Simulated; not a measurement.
Gas-phase electronic energies from the program, PBE0-D4/def2-TZVP geometries. CBS: MP2 limit from def2 TZ/QZ plus the TZ coupled-cluster correction, frozen cores. Functionals use def2-TZVPP. B3LYP here is the variant with VWN-RPA as its local correlation; programs differ in this. For Ge outer-core shells are correlated without core-valence functions, which leaves a few kJ/mol of doubt a bond. Scalar relativity is left out up to krypton. One conformer a species, not always the lowest.

`[CH3][GeH2][GeH3]` + `C[SiH2][NH][AlH2]` → `C[SiH2][N](C)[AlH2]` + digermane  (substitution at a C–Ge bond)

```csv
species,B3LYP-D4 energy (Eh)
`[CH3][GeH2][GeH3]`,-4197.05850
`C[SiH2][NH][AlH2]`,-629.77713
`C[SiH2][N](C)[AlH2]`,-669.09430
`[GeH3][GeH3]`,-4157.71468
```

Task: Work out ΔE.

Result: ΔE = (-669.09430) + (-4157.71468) − (-4197.05850) − (-629.77713) = 0.02665 Eh = +70.0 kJ/mol. CCSD(T)/CBS gives +76.8 kJ/mol.

Largest T1 diagnostic among the species: 0.012.

The D4 term adds −5.0 kJ/mol with B3LYP and −2.7 kJ/mol with PBE0; it sums over pairs of atoms, weighted by their polarisabilities, and B3LYP, whose exchange is more repulsive, gets the larger term.

Wall-clock times of runs on species here: CCSD(T)/def2-TZVPP single point (4 runs), 1.9 s to 16 min each. They ran on 2 to 4 threads of Arm Neoverse V1 or Arm Neoverse V2 (where recorded), plus one NVIDIA H100 GPU for one of the runs. Some shared hosts and GPUs; development build.
